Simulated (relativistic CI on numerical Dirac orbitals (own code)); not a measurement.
Md²⁺: resonant inelastic scattering at the O4,5 edge

Computed with this model: Dirac-Coulomb-Breit CI, separate exchange-only KLI orbitals for each configuration, QED by a radiative potential, valence Slater integrals scaled by 0.8, Kramers-Heisenberg scattering through one core-hole configuration in a parametric crystal field; configurations [Rn] 5f13 → [Xe] 4f14 5d9 5f14 6s2 6p6; 300 K; core-hole width 1 eV; summed over polarisations. Incident energies are the highest absorption maxima for each field (at most a few, so the weaker spin-orbit partner edge can be absent), on the computed scale of the free ion. Intensities are in per cent of the strongest line above 0.02 eV; levels within 1 cm⁻¹ are merged; final levels count from the ground level, the first row holds all elastic scattering, lines under 0.4 are left out and each table stops after 24 rows. The scale of the Slater integrals is a model choice and moves the terms in proportion.

Field parameters in Wybourne normalisation. The field is a parameter set, without covalency.

S is read from ⟨S²⟩ = S(S + 1).

D3d, B20 = -510, B40 = -1260, B43 = -210, B60 = 20, B63 = -510, B66 = -990 cm⁻¹:

```tsv
Final level (eV)	Degeneracy	Irrep	S	141.1 eV
0.000	2	Γ4	0.50	202.0
0.040	2	Γ4	0.50	100.0
0.042	2	Γ5+Γ6	0.50	73.7
0.074	2	Γ4	0.50	43.1
1.985	2	Γ5+Γ6	0.50	6.5
1.993	2	Γ4	0.50	9.3
2.033	2	Γ4	0.50	6.0
```

D3h, B20 = 20, B40 = 260, B60 = 290, B66 = -60 cm⁻¹:

```
Final level (eV)  Degeneracy     S  141 eV
           0.000           2  0.50  3591.2
           0.005           2  0.50   352.9
           0.010           2  0.50   809.4
           0.011           2  0.50  1039.7
           1.967           2  0.50    99.0
           1.969           2  0.50    95.1
           1.975           2  0.50   100.0
```

D4h, B20 = 3100, B40 = 1420, B44 = -1640, B60 = 1080, B64 = 950 cm⁻¹:

```tsv
Final level (eV)	Degeneracy	Irrep	S	141.2 eV
0.000	2	Γ6	0.50	170.2
0.082	2	Γ7	0.50	100.0
0.177	2	Γ7	0.50	30.7
0.246	2	Γ6	0.50	8.1
1.989	2	Γ6	0.50	8.9
2.084	2	Γ7	0.50	7.1
2.205	2	Γ7	0.50	1.6
```

For the first field the strongest loss at the lowest incident energy is the level at 0.04 eV (S = 0.50, against 0.50 in the thermal ground state).
